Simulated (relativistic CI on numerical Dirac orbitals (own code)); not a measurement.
Computed by Dirac-Coulomb-Breit CI, orbitals from a KLI potential per configuration, QED by a radiative potential, unscaled Slater integrals (own radial code, finite nucleus).

The strongest absorption lines from the ground level of an ion, among the configurations computed and to levels below about 301 eV (vacuum wavelength in nm, gf): 6.6248 (1.2), 6.6699 (1.1), 9.2977 (6.2), 9.3009 (8.9), 9.3059 (3.6), 12.463 (2.3), 12.574 (0.72), 12.594 (4.3).

**Question.** Which ion is it?
A. Rn¹⁸⁺
B. Pb¹⁶⁺
C. Rn²⁰⁺
D. Rn²²⁺

**Answer.** C. Rn²⁰⁺ has 66 electrons and the ground level 4f¹⁴5s²5p⁴ ³P2; the strongest line goes to 4f¹⁴5s²5p³5d ³D°3. The pattern of lines fixes the number of electrons, and along that sequence the line energies rise steadily with the charge (about as its square where n changes within one kind of shell, about linearly where n is kept but much faster in heavy ions where fine structure, which grows about as Z⁴, sets the gap, and irregularly where shells cross), which fixes Z. Configurations outside the model, such as inner-shell arrays, can give stronger lines. At this charge energies of transitions that change n are usually good to better than 1 %, and those within a shell (Δn = 0) to a few per cent.

LS names give the leading component of a level, which can be under half, so a name can repeat, a term be missing and a line seem to break the LS rules.

Timing: the calculation behind this took 1.1 s (wall time) on one thread of Arm Neoverse V1. The host was shared with other jobs.
